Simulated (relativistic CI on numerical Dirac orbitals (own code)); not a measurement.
One change at a time: Lv IV

Base calculation: Dirac-Coulomb-Breit CI, separate exchange-only KLI orbitals for each configuration, a model potential for QED, valence Slater integrals scaled by 0.85, P86 correlation energy added to each configuration.

CI space (outside the closed core [Rn] 5f14): 6d¹⁰7s²7p, 6d¹⁰7s²7d, 6d¹⁰7s7p², 6d¹⁰7s²8s, 6d¹⁰7s²7f, 6d¹⁰7s²8p, 6d¹⁰7p³, 6d¹⁰7s²6f, 6d¹⁰7s7p7d, 6d¹⁰7s²9s, 6d¹⁰7s²8d, 6d¹⁰7s²9p, 6d⁹7s²7p², 6d¹⁰7s²10s, 6d¹⁰7s²5g, 6d¹⁰7s7p7f, 6d¹⁰7s²9d, 6d⁹7s²7p6f, 6d¹⁰7s²8f, 6d¹⁰7s7p8s, 6d¹⁰7s7p8p, 6d¹⁰7s7p6f, 6d¹⁰7s7d², 6d⁹7s²7p7d, 6d¹⁰7p7d², 6d¹⁰7d³, 6d¹⁰7d²8s, 6d¹⁰7d²7f, 6d¹⁰7d²8p, 6d¹⁰6f7d², 6d¹⁰7p6f², 6d¹⁰6f²7d, 6d¹⁰6f²8s, 6d¹⁰6f²7f, 6d¹⁰6f²8p, 6d¹⁰6f³, 6d¹⁰7p5g², 6d¹⁰5g²7d, 6d¹⁰5g²8s, 6d¹⁰5g²7f, 6d¹⁰5g²8p, 6d¹⁰5g²6f. Double excitations out of closed p, d and f shells are left out; levels of such configurations are missing from the list, as are those of other unlisted configurations, and high levels can miss mixing partners. These lack a partner that the ground configuration has and come out too high: 6d⁹7s²7p², 6d⁹7s²7p6f, 6d⁹7s²7p7d, 6d¹⁰7s²9s, 6d¹⁰7s²8d.

Variants: (1) self-excluded LDA correlation estimate; (2) valence Slater integrals scaled by 0.75; (3) configuration mixing switched off. Shifts of the energy above 6d¹⁰7s²7p ²P°1/2, in cm⁻¹, for the lowest level and the first level of each name with at least 55 % of one term (blank where a level changes its place among those of its configuration and J or its character, or is not in the variant):

```tsv
Level	Base	Δ(1)	Δ(2)	Δ(3)
6d¹⁰7s²7p ²P°1/2	0.0	0.0	0.0	0.0
6d¹⁰7s²7p ²P°3/2	75910.9	+1.3	+362.6	+2576.4
6d¹⁰7s7p² ⁴P1/2	95307.1	-209.7	+1330.4	+1154.0
6d¹⁰7s²8s ²S1/2	154601.5	+2013.3	+95.8	+192.6
6d¹⁰7s7p² ⁴P3/2	155785.3	-174.9	+2148.4	+722.6
6d¹⁰7s²7d ²D3/2	167239.5	+924.3	+842.7	+3355.9
6d¹⁰7s7p² ²P1/2	177229.2	-164.9	-224.5	+4713.2
6d¹⁰7s²7d ²D5/2	177295.1	+848.7	+85.0	-2214.5
6d¹⁰7s²8p ²P°1/2	182603.4	+3427.6	+17.4	-300.6
6d¹⁰7s²6f ²F°7/2	195456.6	+391.7	+40.8	-78.1
6d¹⁰7s²6f ²F°5/2	195986.2	+386.7	+46.0	-120.3
6d¹⁰7s²8p ²P°3/2	202374.3	+3439.2	-150.5	-1125.6
6d⁹7s²7p² ²G9/2	206708.2	+13.9	+741.1	-495.7
6d⁹7s²7p² ²F7/2	211757.1	+14.0	+148.8	-901.5
6d¹⁰7s²9s ²S1/2	228827.4	+3171.6	-196.2	-1264.2
6d¹⁰7s²8d ²D3/2	235891.2	+3206.3	-142.7	-1015.4
6d¹⁰7s²8d ²D5/2	236760.0	+2821.6	+62.8	+86.5
6d¹⁰7s7p8s ⁴P°1/2	238040.0	+1114.6	+1155.9	-1067.3
6d⁹7s²7p² ⁴D1/2	240123.5	+25.4	+1594.4	-1020.2
6d¹⁰7s²9p ²P°1/2	241503.6	+3278.1	-59.2	-1467.7
6d¹⁰7s²7f ²F°5/2	244262.1	+3447.6	-217.8	-1442.0
6d¹⁰7s²7f ²F°7/2	244293.3	+3447.4	-226.3	-1562.1
```

For a near-neutral ion this model can misplace configurations by up to about 10,000 cm⁻¹ (more where the count of f electrons changes) and terms by 10 to 25 % of their spread. Rates follow the energies as ν³ (E1, M1) or ν⁵ (E2), so they and the lifetimes can be off by large factors. The fine structure of a lone outer electron comes out too small, for d and f at times inverted, and misplaced configurations move strength between like terms.

Ionisation energy from the two ground configurations alone: base 40.41 eV; self-excluded LDA correlation estimate 40.67 eV.

LS names give the leading component of a level, which can be under half, so a name can repeat, a term be missing and a line seem to break the LS rules.

Time and hardware: 4 timed runs behind this needed 8.4 to 8.5 s of wall time each, on one thread of Arm Neoverse V1. The hosts were shared with other jobs.
